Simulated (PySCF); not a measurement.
C2H9FO2Si2, singlet, geometry from GFN2-xTB.

Input for PySCF:
```python
from pyscf import gto, scf, mcscf
import numpy

mol = gto.M(
    atom='''
Si    2.002311    0.051163    0.430460
F     2.255871    0.765528    1.845757
O     0.409900    0.096800    0.253363
Si   -1.022348   -0.155304   -0.471735
C    -2.046822   -1.317088    0.626136
C    -1.855466    1.530179   -0.734652
O    -0.609389   -0.861412   -1.888172
H     2.653115    0.883230   -0.564159
H     2.460686   -1.317365    0.581382
H    -3.042549   -1.475820    0.222241
H    -1.568869   -2.288441    0.715864
H    -2.161782   -0.917048    1.627788
H    -2.848216    1.424181   -1.162449
H    -1.959597    2.070835    0.199920
H    -1.271249    2.151524   -1.407378
H    -1.274232   -1.124524   -2.517599
''',
    basis='sto-3g',
    charge=0,
    spin=0,
    verbose=4,
)

mf = scf.RHF(mol)
mf.kernel()
mc = mcscf.CASSCF(mf, 8, 8)
mc.fix_spin_(ss=0.0)
mc.kernel()
occ = numpy.linalg.eigvalsh(mc.fcisolver.make_rdm1(mc.ci, mc.ncas, mc.nelecas))[::-1]
ss = mc.fcisolver.spin_square(mc.ci, mc.ncas, mc.nelecas)[0]
print('natural occupations', occ.round(4), ' <S^2>', round(ss, 4))
```

Problem. Predict the nuclear repulsion energy from CASSCF(8,8)/STO-3G in PySCF.

Solution. 488.6662 Eh

Problem. Predict the SCF-reference HOMO-LUMO gap from CASSCF(8,8)/STO-3G.

Solution. 20.29 eV

Problem. Give the SCF-reference HOMO energy at the level CASSCF(8,8)/STO-3G.

Solution. -8.23 eV

Problem. What is the computed total energy (CASSCF(8,8)/STO-3G)?

Solution. -897.1627 Eh

Problem. What is the computed number of basis functions (CASSCF(8,8)/STO-3G)?

Solution. 52

Problem. Give the SCF-reference Mulliken (on the basis functions themselves) charges in atom order at the level CASSCF(8,8)/STO-3G.

Solution. Si1 1.06, F2 -0.36, O3 -0.70, Si4 1.18, C5 -0.39, C6 -0.39, O7 -0.53, H8 -0.18, H9 -0.18, H10 0.05, H11 0.05, H12 0.06, H13 0.05, H14 0.06, H15 0.05, H16 0.18
